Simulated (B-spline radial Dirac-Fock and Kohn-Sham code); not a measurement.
Po⁷⁰⁺: scattering cross sections and density moments

System: the Po⁷⁰⁺ ion, configuration [Ne] 3s2 3p2.

The computed values come from an atomic code on a B-spline grid: relativistic Hartree-Fock (Dirac-Fock) wave functions, averaged over the configuration.

```
Sum of ⟨r⟩                          : 1.128 bohr
Sum of ⟨r²⟩                         : 0.1465 bohr²
Sum of ⟨1/r⟩                        : 438.79 per bohr
Langevin diamagnetic susceptibility : -0.116 × 10⁻⁶ cm³/mol
Lamb shielding (α²/3)Σ⟨1/r⟩         : 7789 ppm
```

Coherent scattering is the Thomson cross section weighted by f₀², without anomalous dispersion; incoherent scattering is Klein-Nishina weighted by S. The Lamb formula is the non-relativistic shielding expression. Electron correlation is left out. A dash stands where the photon energy is too low for the approximation behind that column; near and below the binding energies the other columns are rough too.

```tsv
hν (keV)	coherent (b)	incoherent (b)	incoherent per electron (b)
1	130.3	–	–
2	130.1	–	–
5	128.8	–	–
8.0478	126.3	–	–
10	124.2	–	–
20	108.8	–	–
30	90.67	–	–
100	28.58	3.736	0.267
```
